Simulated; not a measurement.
Os4+, 72 electrons, occupied as [Kr] 4d10 4f14 5s1.75 5p6 5d4 6p0.25 (fractional occupations, a model configuration). All-electron calculation, scalar-relativistic Kohn-Sham, r2SCAN, spin-unpolarised, spherical densities, finite nucleus; meta-GGA in the generalised Kohn-Sham scheme; Fermi nuclear charge, rms radius 5.4126 fm. Program: a radial shooting solver on a logarithmic mesh with Libxc functionals.

Radial electron density D(r) = 4 pi r^2 rho(r):

r (bohr),D(r) (e/bohr)
0.0007706,5.821
0.0009043,7.448
0.001053,9.380
0.001235,11.91
0.001438,14.87
0.001674,18.47
0.001965,23.06
0.002287,28.27
0.002684,34.71
0.003125,41.78
0.003638,49.73
0.004269,58.91
0.00497,68.16
0.005832,78.00
0.00679,86.87
0.007904,94.62
0.009276,100.8
0.0108,104.0
0.01267,104.4
0.01475,102.0
0.01717,98.09
0.02015,94.06
0.02346,92.70
0.02753,96.12
0.03205,104.9
0.03732,117.8
0.04379,131.7
0.05098,140.1
0.05983,139.4
0.06965,129.8
0.08108,116.9
0.09515,108.8
0.1108,112.0
0.129,122.7
0.1513,129.9
0.1762,122.2
0.2067,99.49
0.2407,77.16
0.2802,67.83
0.3288,73.51
0.3828,81.14
0.4492,77.93
0.5229,62.97
0.6088,44.54
0.7144,29.85
0.8317,22.27
0.976,18.00
1.136,14.45
1.323,10.48
1.552,6.509
1.807,3.643
2.121,1.772
2.469,0.8291
2.874,0.3678
3.373,0.1462
3.926,0.05446
4.607,0.01571
5.364,0.003634
6.244,0.0005869

D(r) has 4 maxima, at r = 0.0119, 0.0548, 0.153, 0.402 bohr, and minima at 0.0229, 0.0982, 0.282 bohr, inside which lie 1.89, 11.04, 29.89 electrons.

The calculation behind this took 0.11 s on one thread (processor not recorded).
